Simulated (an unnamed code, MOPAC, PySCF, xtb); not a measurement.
Isomers of CH6GaN: 1 is [CH3][GaH][NH2], 2 is [NH](C)[GaH2]; one conformer of each (the lowest of an xTB search), B3LYP-D3(BJ)/def2-TZVP minima.
Isomer 1 (charge 0, multiplicity 1):
```xyz
9

C     -1.474    -0.287     0.136
Ga     0.226     0.716     0.162
N      1.775    -0.227    -0.082
H     -1.306    -1.351    -0.032
H     -2.127     0.091    -0.653
H     -2.003    -0.164     1.083
H      0.404     2.258     0.372
H      2.693     0.186    -0.087
H      1.813    -1.223    -0.228
```
Isomer 2 (charge 0, multiplicity 1):
| atom | x (Å) | y (Å) | z (Å) |
|---|---|---|---|
| C | -1.2755 | 0.1582 | 0.1419 |
| N | -0.0159 | -0.5642 | 0.1384 |
| Ga | 1.6673 | 0.1157 | -0.0492 |
| H | -1.9381 | -0.1609 | -0.6707 |
| H | -1.8211 | 0.0346 | 1.0843 |
| H | -1.0879 | 1.2249 | 0.0105 |
| H | -0.1316 | -1.5595 | 0.2569 |
| H | 2.8406 | -0.9139 | -0.0128 |
| H | 1.7623 | 1.6650 | -0.2279 |

No zero-point or thermal terms.

Cores are frozen in the correlated methods. Filled d and f shells under p-block atoms count as core. CBS: X⁻³ extrapolation of the correlation energy, Hartree–Fock from the larger set. The state reached by PM3 isn't checked.

Codes used: unnamed code (Gaussian basis) for Hartree–Fock, density functionals and correlated methods; MOPAC for PM3 (differences of heats of formation); PySCF for the dispersion terms; xtb for the GFN methods. Each number belongs to the level named beside it.

The comparison value is 0.767 eV (MP2/CBS(cc-pVTZ, cc-pVQZ) + ΔCCSD(T)/cc-pVTZ). It is a level with limits of its own, not the exact answer.

**Question.** Order these levels by how close they come to the comparison value for the electronic energy of isomer 2 less that of isomer 1, closest first: BLYP/def2-TZVPP, revPBE-D4/def2-TZVPP, BLYP-D4/def2-TZVPP, PM3, GFN2-xTB. Give each level's value less the comparison value.

**Answer.** BLYP/def2-TZVPP (-0.064 eV), BLYP-D4/def2-TZVPP (-0.086 eV), revPBE-D4/def2-TZVPP (-0.096 eV), PM3 (-0.577 eV), GFN2-xTB (-0.712 eV)

The unnamed code is a first-principles code.
